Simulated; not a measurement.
Reactions of BCl2HO (`OB(Cl)Cl`).

Calculated with an electronic-structure code (gas phase, PBE0-D4/def2-TZVP geometries, no zero-point term in ΔE). CCSD(T)/CBS adds triple-zeta CCSD(T) − MP2 to the extrapolated MP2 energy (def2 sets, frozen cores). Small cases extrapolate CCSD(T) itself. DFT in def2-TZVPP. B3LYP here is the variant with VWN-RPA as its local correlation; programs differ in this. Open shells (•) are unrestricted, without spin–orbit coupling. Elements past krypton have def2 core potentials. For I, Se outer-core shells are correlated without core-valence functions, which leaves a few kJ/mol of doubt a bond. Scalar relativity is left out up to krypton. Each species was taken in one conformer, which may not be the lowest.

```
                                                reaction  B3LYP-D4 (kJ/mol)  HF/CBS(def2) (kJ/mol)  CCSD/CBS(def2) (kJ/mol)  B2PLYP (kJ/mol)  CCSD(T)/CBS(def2) (kJ/mol)
                   `OB(Cl)Cl` + CH₃OH → `COB(O)Cl` + HCl                -54                    -61                      -55              -53                         -53
   `OB(Cl)Cl` + `OCC(F)(F)F` → `FC(F)(F)COB(Cl)Cl` + H₂O                  7                     16                        6               11                           4
             `OB(Cl)Cl` + `[CH3]`• → `[O]B(Cl)Cl`• + CH₄                 22                     11                       44               35                          44
          `OB(Cl)Cl` + `O[SiH3]` → `OB(Cl)O[SiH3]` + HCl                -55                    -67                      -56              -52                         -53
`OB(Cl)Cl` + `O=C/C=C\O` → `O[B-]1(Cl)OC=CC=[O+]1` + HCl                -40                    -50                      -47              -35                         -45
                      `OB(Cl)Cl` + HI → `ClB(Cl)I` + H₂O                 84                    106                       77               85                          72
       `OB(Cl)Cl` + `NC1=NCC1` → `NB(O)Cl` + `ClC1=NCC1`                  1                      4                       -1                0                          -2
                `OB(Cl)Cl` + H₂Se → `ClB(Cl)[SeH]` + H₂O                 72                     94                       66               73                          61
                 `OB(Cl)Cl` + CH₃NH₂ → `CNB(Cl)Cl` + H₂O                 -6                      8                       -9               -2                         -11
                  `OB(Cl)Cl` + CH₃SH → `CSB(Cl)Cl` + H₂O                 52                     81                       51               57                          45
```

Largest T1 diagnostic: 0.019, for `[O]B(Cl)Cl`•.

Extrapolated directly: `OB(Cl)Cl` + CH₃OH → `COB(O)Cl` + HCl.

Wall times of runs on species here (2 to 12 atoms): PBE0-D4/def2-TZVPP single point (25 runs), 0.2 to 12 s each on 2 to 8 threads, plus one NVIDIA H100 GPU for one of the runs; B3LYP-D4/def2-TZVPP single point (25 runs), 0.25 to 16 s each on 2 to 8 threads, plus one NVIDIA H100 GPU for one of the runs; PBE0-D4/def2-TZVP relaxation (25 runs), 0.65 to 75 s each on 2 to 8 threads, plus one NVIDIA H100 GPU for 2 of the runs; CCSD(T)/def2-TZVPP single point (25 runs), 0.25 s to 5.4 min each on 2 to 8 threads, plus one NVIDIA H100 GPU for 3 of the runs; PBE0-D4/def2-TZVP vibrational analysis (23 runs), 0.8 s to 3.8 min each on 2 to 8 threads, plus one NVIDIA H100 GPU for one of the runs. They ran on various AMD EPYC, Arm Neoverse and Intel Xeon processors (where recorded). Some hosts and some GPUs were shared, so the times are rough. The program was a development build.
